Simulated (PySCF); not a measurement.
The complex [Ag(CO)4]2+ (charge +2) contains Ag(II), shell d9. The structure is a PBE0-D3(BJ)/def2-SVP, IEF-PCM water geometry optimised for multiplicity 2; coordination nearly square planar, point group D2d, metal–donor distances 2.20 Å.

The d shell alone is too small an active space for [Ag(CO)4]2+ (an active orbital has only 0.66 squared overlap with the free ion's shell): its levels, fitted parameters, g values and moments show what this model gives and aren't sound predictions.

```
9

Ag    0.000    0.000    0.000
C     2.197    0.000   -0.023
O     3.313    0.000   -0.038
C    -2.197    0.000   -0.023
O    -3.313    0.000   -0.038
C     0.000    2.197    0.023
O     0.000    3.313    0.038
C     0.000   -2.197    0.023
O     0.000   -3.313    0.038
```

Method (PySCF 2.14, density fitting): CASSCF(9,5) with orbitals averaged over all microstates of the shell, strongly contracted NEVPT2 on the averaged canonical orbitals; basis x2c-TZVPall on the metal, x2c-SVPall elsewhere; spin-free X2C; IEF-PCM water; spin-orbit coupling by state interaction with the mean-field operator over all roots.

Q: Which term lies lowest, and with what spin?

A: 2B2 (S = 1/2, orbital degeneracy 1), orbital occupations from the lowest 2.0 2.0 2.0 2.0 1.0, by NEVPT2.

Q: Where do the spin-allowed transitions within the shell lie?

A: By NEVPT2: 2A1 at 23319 cm⁻¹ (429 nm); 2E at 28759 cm⁻¹ (348 nm); 2B1 at 29740 cm⁻¹ (336 nm). The strongest, at 23319 cm⁻¹, has f = 4.3e-06.

Q: What ligand-field parameters describe the result?

A: At NEVPT2 level: orbital energies 0, 981, 981, 6421, 29740 cm⁻¹; ζ = 1675 cm⁻¹ (free ion 1770).

Q: What are the magnetic parameters?

A: The ground doublet has g = 2.080, 2.080, 2.318. μeff is 1.89 μB at 300 K and 1.87 μB at 10 K; the spin-only value is 1.73 μB.

NEVPT2 lifts 2A1 from 17841 to 23319 cm⁻¹; on the d shell alone such lifts tend to overshoot.

The job took 14 s on one thread of AMD EPYC 9R14 (shared host), with 175 basis functions and a peak of 0.72 GiB, launched as `OMP_NUM_THREADS=1 python lf_run.py task.json out`.
